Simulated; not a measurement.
Mt, 109 electrons, occupied as [Hg] 5f14 6p4 6d7 7s2 7d2 (a chosen configuration; the ground configuration is not known).

Calculated with a radial shooting solver on a logarithmic mesh with Libxc functionals: non-relativistic Kohn-Sham, PBEsol, spin-polarised, spherical densities, point nucleus; open shells are filled with parallel spins first (spin-orbit coupling, left out, can overturn this in heavy ions); relativity is left out, which matters for an element this heavy.

Energy parts (hartree):
total: -38379.4592
kinetic: 38372.4841
electron-nucleus: -90950.1401
Hartree: 14765.9897
exchange-correlation: -567.7928

Orbitals (lengths in bohr, moments of r in powers of bohr; <r^-3> diverges for s and p1/2; r(max) is where P^2 peaks):
| orbital | occ. | eigenvalue (hartree) | <r^-3> | r(max) | <1/r> | <r> |
|---|---|---|---|---|---|---|
| 1s up | 1 | -5249.479 | - | 0.009208 | 108.4 | 0.01386 |
| 1s down | 1 | -5249.474 | - | 0.009208 | 108.4 | 0.01386 |
| 2s up | 1 | -943.0478 | - | 0.04959 | 25.90 | 0.05764 |
| 2s down | 1 | -943.0399 | - | 0.04959 | 25.90 | 0.05764 |
| 2p up | 3 | -917.6205 | 47750 | 0.03830 | 25.95 | 0.04851 |
| 2p down | 3 | -917.6121 | 47750 | 0.03830 | 25.95 | 0.04851 |
| 3s up | 1 | -252.0190 | - | 0.1326 | 10.35 | 0.1417 |
| 3s down | 1 | -252.0142 | - | 0.1326 | 10.35 | 0.1417 |
| 3p up | 3 | -239.0869 | 11210 | 0.1238 | 10.33 | 0.1338 |
| 3p down | 3 | -239.0816 | 11210 | 0.1238 | 10.33 | 0.1338 |
| 3d up | 5 | -214.8851 | 2077 | 0.09581 | 10.30 | 0.1151 |
| 3d down | 5 | -214.8787 | 2077 | 0.09582 | 10.30 | 0.1151 |
| 4s up | 1 | -70.23942 | - | 0.2831 | 4.848 | 0.2936 |
| 4s down | 1 | -70.23156 | - | 0.2831 | 4.848 | 0.2936 |
| 4p up | 3 | -63.91089 | 3140 | 0.2786 | 4.783 | 0.2907 |
| 4p down | 3 | -63.90249 | 3140 | 0.2786 | 4.783 | 0.2907 |
| 4d up | 5 | -52.01049 | 546.8 | 0.2644 | 4.657 | 0.2820 |
| 4d down | 5 | -52.00140 | 546.8 | 0.2644 | 4.657 | 0.2820 |
| 4f up | 7 | -35.25109 | 153.7 | 0.2173 | 4.475 | 0.2608 |
| 4f down | 7 | -35.24265 | 153.7 | 0.2173 | 4.475 | 0.2608 |
| 5s up | 1 | -17.06973 | - | 0.5570 | 2.375 | 0.5782 |
| 5s down | 1 | -17.05339 | - | 0.5571 | 2.375 | 0.5782 |
| 5p up | 3 | -14.34265 | 865.3 | 0.5664 | 2.291 | 0.5932 |
| 5p down | 3 | -14.32576 | 865.2 | 0.5665 | 2.292 | 0.5930 |
| 5d up | 5 | -9.40559 | 133.4 | 0.5869 | 2.111 | 0.6302 |
| 5d down | 5 | -9.38594 | 133.6 | 0.5870 | 2.113 | 0.6295 |
| 5f up | 7 | -3.18032 | 27.04 | 0.6344 | 1.752 | 0.7381 |
| 5f down | 7 | -3.14633 | 27.30 | 0.6339 | 1.760 | 0.7337 |
| 6s up | 1 | -3.10659 | - | 1.139 | 1.061 | 1.225 |
| 6s down | 1 | -2.98834 | - | 1.133 | 1.067 | 1.221 |
| 6p up | 3 | -2.22894 | 162.5 | 1.213 | 0.9722 | 1.328 |
| 6p down | 1 | -2.10574 | 164.3 | 1.208 | 0.9748 | 1.328 |
| 6d up | 5 | -0.85698 | 17.07 | 1.442 | 0.7630 | 1.673 |
| 6d down | 2 | -0.74271 | 16.43 | 1.447 | 0.7495 | 1.708 |
| 7s up | 1 | -0.43283 | - | 2.610 | 0.4267 | 2.944 |
| 7s down | 1 | -0.39217 | - | 2.661 | 0.4166 | 2.997 |
| 7d up | 2 | -0.05045 | 0.7585 | 5.324 | 0.1942 | 6.293 |

The highest occupied level is 7d up at -1.373 eV. Summed over all electrons, <r^2> = 163.6 bohr^2, which gives a Langevin (diamagnetic) susceptibility term of -130 x 10^-6 cm^3/mol. The spin density at the nucleus is -1.491 e/bohr^3 (1s -0.464, 2s -0.045, 3s -0.068, 4s -0.028, 5s 0.358, 6s -3.346, 7s 2.103).

The run behind this took 0.29 s of wall time on one thread (processor not recorded).
